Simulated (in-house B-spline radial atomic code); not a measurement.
Ionisation energies along the 22-electron series, configuration [Ar] 3d4, as differences of self-consistent energies. Dirac energy differences include first-order Breit, QED and recoil terms. NIST's values go from ground level to ground level; the uncertainty of those that are theory runs from under 0.1 % in few-electron ions to several per cent in heavy many-electron ones. Computed with an all-electron radial atomic-structure program (B-spline basis): Dirac-Hartree-Fock, average of the configuration, finite nuclei.

```tsv
ion	configuration after	ionisation energy (eV)	IE/(q+1)² (eV)	Breit and QED recoil part (eV)	tabulated value (eV)	tabulated kind	computed minus tabulated (eV)
Sm40+	[Ar] 3d3	3008.6	1.7898	-1.4737	3028	tabulated theory	-19
Eu41+	[Ar] 3d3	3147.1	1.7841	-1.5832	3168	tabulated theory	-21
Gd42+	[Ar] 3d3	3288.6	1.7786	-1.6978	3312	tabulated theory	-23
Tb43+	[Ar] 3d3	3433.3	1.7734	-1.8177	3458	tabulated theory	-25
Dy44+	[Ar] 3d3	3581.1	1.7684	-1.943	3607	tabulated theory	-26
Ho45+	[Ar] 3d3	3731.9	1.7637	-2.0738	3760	tabulated theory	-28
Er46+	[Ar] 3d3	3885.9	1.7591	-2.2104	3916	tabulated theory	-30
Tm47+	[Ar] 3d3	?	?	?	?	tabulated theory	?
Yb48+	[Ar] 3d3	4203.3	1.7506	-2.5008	4238	tabulated theory	-35
Lu49+	[Ar] 3d3	4366.6	1.7466	-2.655	4403	tabulated theory	-36
Hf50+	[Ar] 3d3	4533.1	1.7428	-2.8153	4573	tabulated theory	-40
Ta51+	[Ar] 3d3	4702.7	1.7392	-2.9819	4745	tabulated theory	-42
W52+	[Ar] 3d3	4875.5	1.7357	-3.1549	4927	semi-empirical	-52
Re53+	[Ar] 3d3	5051.4	1.7323	-3.3345	5099	tabulated theory	-48
Os54+	[Ar] 3d3	5230.4	1.7291	-3.5206	5280	tabulated theory	-50
Ir55+	[Ar] 3d3	5412.6	1.726	-3.7136	5466	tabulated theory	-53
Pt56+	[Ar] 3d3	5598.0	1.723	-3.9135	5654	tabulated theory	-56
Au57+	[Ar] 3d3	?	?	?	?	tabulated theory	?
Hg58+	[Ar] 3d3	5978.2	1.7174	-4.3345	6041	tabulated theory	-63
Tl59+	[Ar] 3d3	6173.0	1.7147	-4.5559	6241	tabulated theory	-68
Pb60+	[Ar] 3d3	?	?	?	?	tabulated theory	?
Bi61+	[Ar] 3d3	6572.3	1.7097	-5.0212	6648	tabulated theory	-76
Po62+	[Ar] 3d3	6776.7	1.7074	-5.2654	6856	tabulated theory	-79
At63+	[Ar] 3d3	6984.3	1.7051	-5.5173	7068	tabulated theory	-84
```

Question: Fill in the row of Tm47+.

Answer: ionisation energy (eV): 4043.0; IE/(q+1)² (eV): 1.7548; Breit and QED recoil part (eV): -2.3526; tabulated value (eV): 4075; computed minus tabulated (eV): -32.

Question: Fill in the row of Au57+.

Answer: ionisation energy (eV): 5786.5; IE/(q+1)² (eV): 1.7201; Breit and QED recoil part (eV): -4.1205; tabulated value (eV): 5846; computed minus tabulated (eV): -60.

Question: Fill in the row of Pb60+.

Answer: ionisation energy (eV): 6371.0; IE/(q+1)² (eV): 1.7122; Breit and QED recoil part (eV): -4.7848; tabulated value (eV): 6442; computed minus tabulated (eV): -71.

Where a p, d or f electron is removed, the computed value is a mean over both j, so part of the spin-orbit splitting enters the gap to the tabulated one, beside averaging over terms, missing correlation and the tabulated value's own uncertainty.

Run times: 48 timed runs behind this took 0.25 to 0.96 s of wall time each (median 0.53 s), on one thread (processor not recorded).
